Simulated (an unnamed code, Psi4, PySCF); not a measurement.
C$_{3}$H$_{7}$O$_{2}$ (SMILES COCC[O]), doublet, geometry from GFN2-xTB, atoms displaced at random by about 0.08 Å a coordinate. Base run: HF/STO-3G, gradient run with PySCF.

PySCF was given this input:
```python
from pyscf import gto, scf

mol = gto.Mole()
mol.atom = '''
    C     2.06410916    0.40881211    0.13839730
    O     1.12850925   -0.65834786   -0.38804393
    C    -0.24767596   -0.22303228   -0.72241394
    C    -1.12683203   -0.12791967    0.81812377
    O    -2.36796576    0.35687224    0.38324803
    H     1.87273084    1.24147347   -0.83673636
    H     1.67333245    0.85063662    0.97862661
    H     2.95733406    0.02457097    0.14283227
    H    -0.68560062   -1.04293832   -1.10342955
    H    -0.13173511    0.52435321   -1.14113215
    H    -0.84341909   -1.04995967    1.17591981
    H    -0.60841736    0.84605326    1.17795661
'''
mol.basis = 'sto-3g'
mol.spin = 1
mol.verbose = 4
mol.build()

mf = scf.UHF(mol)
mf.kernel()
g = mf.nuc_grad_method()
grad = g.kernel()
```

Programs used: unnamed code, Psi4, PySCF; a row that names a program was run with it.

The coordinate followed is z of atom 2.

Variants of this job, named by their change:

| change | dE/dx (Eh/bohr) | net force (Eh/bohr) |
|---|---|---|
| base | -0.022581 | 0.000000 |
| density fitting = on | -0.022578 | 0.000000 |
| density fitting = on; auxbasis_response = off | -0.022453 | 0.001595 |
| finite difference step (bohr) = 1e-5; conv_tol = 1e-11 | -0.022582 | - |
| conv_tol = 1e-11 | -0.022582 | 0.000000 |
| conv_tol = 1e-4 | -0.022761 | 0.000000 |
| code = unnamed | -0.022580 | 0.000000 |
| finite difference step (bohr) = 0.2; conv_tol = 1e-11 | -0.022610 | - |
| finite difference step (bohr) = 1e-3; conv_tol = 1e-11 | -0.022582 | - |
| code = psi4 | -0.022578 | 0.000000 |
| finite difference step (bohr) = 0.01; conv_tol = 1e-11 | -0.022582 | - |
| finite difference step (bohr) = 1e-4; conv_tol = 1e-11 | -0.022582 | - |

The net force is zero for an exact gradient.

Open shells are given as the SCF converged; they aren't shown to be the lowest states, and a large step between rows can be another state.
